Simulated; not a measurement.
A CCSD(T) single point on C3H7BS, SMILES `CB(C)C=S`.

```yaml
crystal:
  periodic: [false, false, false]
  atoms:
    - {symbol: C, position_ang: [-1.394208, -0.164453, 0.546555]}
    - {symbol: B, position_ang: [0.050277, 0.110097, 0.004286]}
    - {symbol: C, position_ang: [1.211744, -0.923447, 0.175991]}
    - {symbol: C, position_ang: [0.307534, 1.440402, -0.752749]}
    - {symbol: S, position_ang: [0.104048, 1.356625, -2.357414]}
    - {symbol: H, position_ang: [-1.943433, 0.729502, 0.850041]}
    - {symbol: H, position_ang: [-1.415398, -0.902952, 1.351154]}
    - {symbol: H, position_ang: [-1.952384, -0.596537, -0.295796]}
    - {symbol: H, position_ang: [1.714775, -0.676712, 1.123101]}
    - {symbol: H, position_ang: [1.970593, -0.868701, -0.606108]}
    - {symbol: H, position_ang: [0.856396, -1.951824, 0.275336]}
    - {symbol: H, position_ang: [0.567055, 2.392801, -0.280398]}
basis:
  gaussian: {orbitals: def2-TZVPP}
correlation: {method: ccsd_t}
```

```sh
$ dft run in.yaml --threads 4 --pin off --events-out ev --progress --plain --max-ram 10444MiB
```

The program prints (abridged):

```
Functional definition: HF
1529 factors; integrals over basis functions are off by at most 9.6e-4 eV
mean field evaluation 1: about -14688.7934 eV, gradient 3.6e1 eV
mean field evaluation 2: about -14689.0012 eV, gradient 3.6e1 eV
mean field evaluation 4: about -14692.5946 eV, gradient 3.9e0 eV
mean field evaluation 8: about -14692.6623 eV, gradient 3.1e-1 eV
mean field -14692.66312495 eV, -539.9454107970 hartree, gradient 6.6e-6 eV, S^2 0.000000; 0 other end points of the search recorded, 0 dependent functions left out; unrestricted orbitals would lower it
9 core orbitals not correlated: weight in the atoms' cores, before any rotation towards them, 1.000 or more for the frozen orbitals, at most 0.000 for the correlated occupied ones
reference -14692.66312495 eV, -539.9454107970 hartree; 14, 14 occupied and 241, 241 virtual orbitals, 1529 factors
second order -21.19900212 eV of doubles, -0.00000000 eV of singles
cycle   1  -21.97920868 eV  change   -7.8e-1 eV  update   1.1e-1
cycle   2  -22.54005557 eV  change   -5.6e-1 eV  update   3.5e-2
cycle   3  -22.68349832 eV  change   -1.4e-1 eV  update   2.1e-2
cycle   4  -22.67586100 eV  change    7.6e-3 eV  update   6.7e-3
cycle   5  -22.67323905 eV  change    2.6e-3 eV  update   3.5e-3
cycle   6  -22.67349478 eV  change   -2.6e-4 eV  update   1.1e-3
cycle   7  -22.67339847 eV  change    9.6e-5 eV  update   4.2e-4
cycle   8  -22.67347275 eV  change   -7.4e-5 eV  update   1.5e-4
cycle   9  -22.67352503 eV  change   -5.2e-5 eV  update   6.6e-5
cycle  10  -22.67349310 eV  change    3.2e-5 eV  update   4.0e-5
cycle  11  -22.67350511 eV  change   -1.2e-5 eV  update   2.7e-5
perturbative correction -1.04695338 eV, -0.0384748271 hartree
Total energy: -14716.38358343 eV, -540.8171215681 hartree
```

Hardware: 4 threads of an Arm Neoverse V1 on a shared host. Wall time 2.8 min, peak host memory 6.5 GiB.

The correlation energy is -23.720 eV, 4.4 % of it from (T); the T1 diagnostic reads 0.0155.
